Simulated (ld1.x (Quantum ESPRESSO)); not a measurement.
Configuration tests for Dy (Z = 66) (TM semilocal)

```
Element                 : Dy (Z = 66)
Generator               : ld1.x (Quantum ESPRESSO) 7.5
Type                    : norm-conserving Troullier–Martins (semilocal form)
Functional              : PBE
Relativity              : scalar-relativistic
Frozen core             : [Kr] 4d10 4f9
Valence charge          : 11
Reference configuration : 5s2 5p6 5d1 6s2 6p0
Partial waves           : 5s (bound): rc 1.60 bohr; 5p (bound): rc 1.65 bohr; 5d (bound): rc 1.95 bohr
Local potential         : the d channel
Core correction         : none
```

Occupied shells without a wave of their own: 6s. They enter only through the test configuration that unscreens the potential.

Energies are relative to the spin-unpolarised reference configuration 5s2 5p6 5d1 6s2 6p0; without spin polarisation the order of configurations can differ from experiment.

```tsv
valence configuration	charge	ΔE all-electron (eV)	error AE − PS (meV)
5s2 5p6 5d1 6s1 6p0	+1	6.841	-217
5s2 5p6 5d1 6s0 6p0	+2	19.271	-553
5s2 5p6 5d0 6s0 6p0	+3	39.186	-854
5s2 5p6 5d0 6s2 6p0	+1	5.842	-14
5s2 5p6 5d0 6s2 6p1	0	1.583	+21
5s2 5p6 5d1 6s0 6p2	0	6.187	-347
5s2 5p6 5d1 6s0 6p1	+1	10.599	-434
```

Levels in the configuration 5s2 5p6 5d0 6s2 6p0:

| level | all-electron (eV) | pseudo (eV) |
| --- | --- | --- |
| 5s | -61.599 | -61.702 |
| 5p | -37.106 | -37.184 |
| 6s | -10.445 | -10.709 |

The 6s level has no wave, so the channel is fitted at the deeper level alone: the likely source of the large errors.

The run behind this needed 1.6 s of wall time on one thread (processor not recorded).
